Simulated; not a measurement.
The gradient vanishes at this geometry of C3H5Al, reached from a start meant as C3H5Al.

```xyz
9

Al     0.7658    -0.1133    -0.0390
C      2.5261    -0.4881    -0.0680
C     -1.1390    -0.2654     0.2866
C     -2.0211     0.6660    -0.0907
H      3.2103     0.0212     0.6058
H      3.0047    -0.8193    -0.9861
H     -1.5340    -1.1411     0.7994
H     -1.7261     1.5741    -0.6078
H     -3.0867     0.5658     0.0996
```
Charge 0, spin multiplicity 1.

A frequency calculation with B3LYP (VWN5)/def2-TZVP, restricted follows. What does it show?

Minimum. Modes (cm⁻¹): 59, 84, 196, 263, 436, 525 (the lowest ones). Another start of this set ends 23.8 kcal/mol lower at this level (C=C=[CH][AlH2]; Cs).
